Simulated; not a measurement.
Species: the calcium ion Ca15+. Configuration: [He] 2s2 2p1.

Calculated with a radial shooting solver on a logarithmic mesh with Libxc functionals: scalar-relativistic Kohn-Sham, PBE, spin-polarised, spherical densities, point nucleus; open shells are filled with parallel spins first.

Energy parts (eV):
| part | energy |
|---|---|
| total | -13813.641 |
| kinetic | 13941.966 |
| electron-nucleus | -28940.015 |
| Hartree | 1679.705 |
| exchange-correlation | -495.296 |

Orbitals (lengths in bohr, moments of r in powers of bohr; r(max) is where P^2 peaks):
orbital  occ.  eigenvalue (eV)   r(max)      <r^4>     <r^2>
1s up       1        -4690.784  0.05020  0.0001571  0.007841
1s down     1        -4686.101  0.05018  0.0001564  0.007824
2s up       1        -985.3098   0.2802    0.02620    0.1253
2s down     1        -976.2202   0.2810    0.02667    0.1263
2p up       1        -933.9300   0.2236    0.01792   0.09678
2p down     0        -923.3103   0.2245    0.01835   0.09781

The highest occupied level is 2p up at -933.93 eV. Spin moment in Bohr magnetons: 1.

Time and hardware: the run behind this took 0.11 s on one thread (processor not recorded).
